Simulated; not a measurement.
Reactions of `[F][Sn]([SiH3])([Cl])[Cl]`.

Computed with an electronic-structure code on PBE0-D4/def2-TZVP structures; ΔE is electronic, products minus reactants. CCSD(T)/CBS is the MP2 limit (def2-TZVPP, def2-QZVPP) plus CCSD(T) − MP2 in def2-TZVPP, frozen cores. This one scheme is used for every species, atoms too. Functionals use def2-TZVPP. No spin–orbit coupling; open shells (•) take unrestricted orbitals. Spin–orbit coupling would lower the free atoms: a little for Cl, F, Si; strongly for Sn. Elements past krypton have def2 core potentials. For Ge, Se, Sn outer-core shells are correlated without core-valence functions, so the limit isn't a true one: a few kJ/mol of doubt a bond, and 10 to 20 or more in all where bonds break to atoms. Scalar relativity is left out up to krypton. Each species was taken in one conformer, which may not be the lowest.

```json
{"reaction": "`[F][Sn]([SiH3])([Cl])[Cl]` + H₂ → `[F][SnH]([Cl])[Cl]` + SiH₄", "CCSD(T)/CBS(def2) (kcal/mol)": "?"}
{"reaction": "`[F][Sn]([SiH3])([Cl])[Cl]` → 2 Cl• + F• + 3 H• + Si• + Sn•", "CCSD(T)/CBS(def2) (kcal/mol)": "556.7"}
{"reaction": "`[F][Sn]([SiH3])([Cl])[Cl]` → `[F][Sn][Cl]` + `[SiH3]Cl`", "CCSD(T)/CBS(def2) (kcal/mol)": "-1.8"}
{"reaction": "`[F][Sn]([SiH3])([Cl])[Cl]` + `OB(O)O` → `OB(O)O[SiH3]` + `[F][SnH]([Cl])[Cl]`", "CCSD(T)/CBS(def2) (kcal/mol)": "?"}
{"reaction": "`[F][Sn]([SiH3])([Cl])[Cl]` + `[GeH3][SeH]` → `[SiH3][Se][GeH3]` + `[F][SnH]([Cl])[Cl]`", "CCSD(T)/CBS(def2) (kcal/mol)": "-5.2"}
{"reaction": "`[F][Sn]([SiH3])([Cl])[Cl]` + `NC(O)(F)F` → `OC(F)(F)N[SiH3]` + `[F][SnH]([Cl])[Cl]`", "CCSD(T)/CBS(def2) (kcal/mol)": "?"}
{"reaction": "`[F][Sn]([SiH3])([Cl])[Cl]` → `[Cl][Sn][Cl]` + `F[SiH3]`", "CCSD(T)/CBS(def2) (kcal/mol)": "-16.8"}
{"reaction": "`[F][Sn]([SiH3])([Cl])[Cl]` + `N=CF` → `N=C(F)[SiH3]` + `[F][SnH]([Cl])[Cl]`", "CCSD(T)/CBS(def2) (kcal/mol)": "13.5"}
{"reaction": "`[F][Sn]([SiH3])([Cl])[Cl]` → `[F][SnH]([Cl])[Cl]` + `[SiH2]`", "CCSD(T)/CBS(def2) (kcal/mol)": "67.6"}
{"reaction": "`[F][Sn]([SiH3])([Cl])[Cl]` + H₂ → `[SiH3][SnH]([Cl])[Cl]` + H–F", "CCSD(T)/CBS(def2) (kcal/mol)": "9.5"}
```

(1) Fill in the missing values. (Estimate.)

Largest T1 diagnostic: 0.016, for `[F][Sn][Cl]`.

Results:

(1) The calculation gave: `[F][Sn]([SiH3])([Cl])[Cl]` + H₂ → `[F][SnH]([Cl])[Cl]` + SiH₄: +6.4 kcal/mol; `[F][Sn]([SiH3])([Cl])[Cl]` + `OB(O)O` → `OB(O)O[SiH3]` + `[F][SnH]([Cl])[Cl]`: -10.0 kcal/mol; `[F][Sn]([SiH3])([Cl])[Cl]` + `NC(O)(F)F` → `OC(F)(F)N[SiH3]` + `[F][SnH]([Cl])[Cl]`: 0.0 kcal/mol.

Wall-clock times of runs on species here (2 to 11 atoms): PBE0-D4/def2-TZVPP single point (19 runs), 0.05 to 3.7 s each on 2 to 4 threads; CCSD(T)/def2-TZVPP single point (19 runs), 0.1 s to 3.4 min each on 2 to 4 threads, plus one NVIDIA H100 GPU for one of the runs; PBE0-D4/def2-TZVP relaxation (19 runs), 0.15 to 29 s each on 2 to 4 threads; CCSD(T)/def2-QZVPP single point (8 runs), 0.15 s to 5.7 min each on 2 threads, plus one NVIDIA H100 GPU for one of the runs; MP2/def2-QZVPP single point (11 runs), 4.6 to 20 s each on 2 to 4 threads; PBE0-D4/def2-TZVP vibrational analysis (17 runs), 0.15 s to 2.1 min each on 2 to 4 threads. They ran on various AMD EPYC, Arm Neoverse and Intel Xeon processors (where recorded). Some hosts and some GPUs were shared, so the times are rough. The program was a development build.
